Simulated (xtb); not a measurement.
xtb input (GFN1-xTB):

```bash
xtb mol.xyz --gfn 1 --sp --chrg 1 --uhf 0
```
mol.xyz:
```
3

Br    -0.00000000    -0.00000000    -1.76654860
B      0.00000000     0.00000000     0.00000000
Br     0.00000000     0.00000000     1.76654860
```

Output:

```
           -------------------------------------------------
          |                Calculation Setup                |
           -------------------------------------------------

           -------------------------------------------------
          |                 G F N 1 - x T B                 |
           -------------------------------------------------

        Reference                      10.1021/acs.jctc.7b00118
      * Hamiltonian:
        H0-scaling (s, p, d)           1.850000    2.250000    2.000000
        zeta-weighting                 0.000000
      * Dispersion:
        s8                             2.400000
        a1                             0.630000
        a2                             5.000000
        s9                             0.000000
      * Repulsion:
        kExp                           1.500000
        rExp                           1.000000
      * Coulomb:
        alpha                          2.000000
        third order                    atomic
        anisotropic                    false
      * Halogen bond correction:
        rad-scale                      1.300000
        damping                        0.440000

          ...................................................
          :                      SETUP                      :
          :.................................................:
          :  # basis functions                  24          :
          :  # atomic orbitals                  22          :
          :  # shells                            8          :
          :  # electrons                        16          :
          :  # halogen bonds                     0          :
          :  max. iterations                   250          :
          :  Hamiltonian                  GFN1-xTB          :
          :  restarted?                      false          :
          :  GBSA solvation                  false          :
          :  PC potential                    false          :
          :  electronic temp.          300.0000000     K    :
          :  accuracy                    1.0000000          :
          :  -> integral cutoff          0.2500000E+02      :
          :  -> integral neglect         0.1000000E-07      :
          :  -> SCF convergence          0.1000000E-05 Eh   :
          :  -> wf. convergence          0.2000000E-04 e    :
          :  Broyden damping             0.4000000          :
          :  net charge                          1          :
          :  unpaired electrons                  0          :
          ...................................................

 iter      E             dE          RMSdq      gap      omega  full diag
   1     -8.3870546 -0.838705E+01  0.962E+00    6.81       0.0  T
   2     -8.6216825 -0.234628E+00  0.818E+00    3.89       1.0  T
   3     -8.7578769 -0.136194E+00  0.271E+00    5.22       1.0  T
   4     -8.7438570  0.140199E-01  0.255E+00    4.49       1.0  T
   5     -8.7682322 -0.243751E-01  0.157E-01    4.95       1.0  T
   6     -8.7683312 -0.989916E-04  0.424E-02    4.93       1.4  T
   7     -8.7683369 -0.569645E-05  0.147E-02    4.93       3.9  T
   8     -8.7683377 -0.829758E-06  0.858E-05    4.92     673.0  T
   9     -8.7683377 -0.288551E-10  0.143E-06    4.92   40269.8  T

   *** convergence criteria satisfied after 9 iterations ***

         #    Occupation            Energy/Eh            Energy/eV
      -------------------------------------------------------------
         1        2.0000           -1.0635121             -28.9396
         2        2.0000           -1.0590491             -28.8182
         3        2.0000           -0.8886972             -24.1827
         4        2.0000           -0.8167526             -22.2250
         5        2.0000           -0.8050368             -21.9062
         6        2.0000           -0.8050368             -21.9062
         7        2.0000           -0.7724027             -21.0181
         8        2.0000           -0.7724027             -21.0181 (HOMO)
         9                         -0.5914654             -16.0946 (LUMO)
        10                         -0.5914654             -16.0946
        11                         -0.5508494             -14.9894
        12                         -0.4588256             -12.4853
        13                         -0.4326616             -11.7733
       ...                                ...                  ...
        22                          0.7083516              19.2752
      -------------------------------------------------------------
                  HL-Gap            0.1809372 Eh            4.9236 eV
             Fermi-level           -0.6819340 Eh          -18.5564 eV

 SCC (total)                   0 d,  0 h,  0 min,  0.005 sec
 SCC setup                      ...        0 min,  0.000 sec (  3.051%)
 Dispersion                     ...        0 min,  0.000 sec (  1.111%)
 classical contributions        ...        0 min,  0.000 sec (  0.634%)
 integral evaluation            ...        0 min,  0.001 sec ( 27.114%)
 iterations                     ...        0 min,  0.002 sec ( 33.201%)
 molecular gradient             ...        0 min,  0.002 sec ( 30.552%)
 printout                       ...        0 min,  0.000 sec (  3.955%)

         :::::::::::::::::::::::::::::::::::::::::::::::::::::
         ::                     SUMMARY                     ::
         :::::::::::::::::::::::::::::::::::::::::::::::::::::
         :: total energy              -8.670359946956 Eh    ::
         :: gradient norm              0.091600528735 Eh/a0 ::
         :: HOMO-LUMO gap              4.923552219714 eV    ::
         ::.................................................::
         :: SCC energy                -8.768337687611 Eh    ::
         :: -> electrostatic           0.162611644636 Eh    ::
         :: repulsion energy           0.098986024452 Eh    ::
         :: dispersion energy         -0.001008283797 Eh    ::
         :: halogen bond corr.         0.000000000000 Eh    ::
         :: add. restraining           0.000000000000 Eh    ::
         :: total charge               1.000000000000 e     ::
         :::::::::::::::::::::::::::::::::::::::::::::::::::::

           -------------------------------------------------
          |                Property Printout                |
           -------------------------------------------------

    * Orbital Energies and Occupations

         #    Occupation            Energy/Eh            Energy/eV
      -------------------------------------------------------------
         1        2.0000           -1.0635121             -28.9396
         2        2.0000           -1.0590491             -28.8182
         3        2.0000           -0.8886972             -24.1827
         4        2.0000           -0.8167526             -22.2250
         5        2.0000           -0.8050368             -21.9062
         6        2.0000           -0.8050368             -21.9062
         7        2.0000           -0.7724027             -21.0181
         8        2.0000           -0.7724027             -21.0181 (HOMO)
         9                         -0.5914654             -16.0946 (LUMO)
        10                         -0.5914654             -16.0946
        11                         -0.5508494             -14.9894
        12                         -0.4588256             -12.4853
        13                         -0.4326616             -11.7733
        14                         -0.4326616             -11.7733
        15                         -0.4290654             -11.6755
        16                         -0.4290654             -11.6755
        17                         -0.4180154             -11.3748
        18                         -0.4180154             -11.3748
Note: The following floating-point exceptions are signalling: IEEE_DENORMAL
normal termination of xtb
        19                         -0.2112995              -5.7498
       ...                                ...                  ...
        22                          0.7083516              19.2752
      -------------------------------------------------------------
                  HL-Gap            0.1809372 Eh            4.9236 eV
             Fermi-level           -0.6819340 Eh          -18.5564 eV

  Mulliken/CM5 charges         n(s)   n(p)   n(d)
     1Br    0.19603  0.32698   1.913  4.901 -0.010
     2B     0.60794  0.34605   0.985  1.407  0.000
     3Br    0.19603  0.32698   1.913  4.901 -0.010

Wiberg/Mayer (AO) data.
largest (>0.10) Wiberg bond orders for each atom

 ---------------------------------------------------------------------------
     #   Z sym  total        # sym  WBO       # sym  WBO       # sym  WBO
 ---------------------------------------------------------------------------
     1  35 Br   1.701 --     2 B    1.566     3 Br   0.134
     2   5 B    3.133 --     1 Br   1.566     3 Br   1.566
     3  35 Br   1.701 --     2 B    1.566     1 Br   0.134
 ---------------------------------------------------------------------------

Topologies differ in total number of bonds
Writing topology from bond orders to xtbtopo.mol

 dipole moment from electron density (au)
     X       Y       Z
  -0.0000  -0.0000  -0.0000  total (Debye):    0.000

           -------------------------------------------------
          | TOTAL ENERGY               -8.670359946956 Eh   |
          | GRADIENT NORM               0.091600528735 Eh/α |
          | HOMO-LUMO GAP               4.923552219714 eV   |
           -------------------------------------------------

------------------------------------------------------------------------
------------------------------------------------------------------------
 total:
 SCF:
```
